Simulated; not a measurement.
Method: scalar-relativistic Kohn-Sham, LDA (Slater exchange, Perdew-Wang correlation), spin-unpolarised, spherical densities, finite nucleus; Fermi nuclear charge, rms radius of each element as measured or else 0.836 A^(1/3) + 0.57 fm; computed with a radial shooting solver on a logarithmic mesh with Libxc functionals. Response by self-consistent Sternheimer equations with the Hartree and adiabatic LDA kernel, the relativistic mass of each level held fixed and spin-orbit coupling left out. For heavy and open-shell atoms this level of theory can miss by tens of per cent. Rank Eu, Mn2+, U+, Zn, Cd+ (NIST ground configurations) by static dipole polarisability, largest first.

Answer. Eu 163.7, U+ 77.34, Zn 36.16, Cd+ 20.57, Mn2+ 4.569 bohr^3.

Time and hardware: 5 timed runs behind this took 0.25 to 0.92 s of wall time each (median 0.45 s), on one thread (processor not recorded).
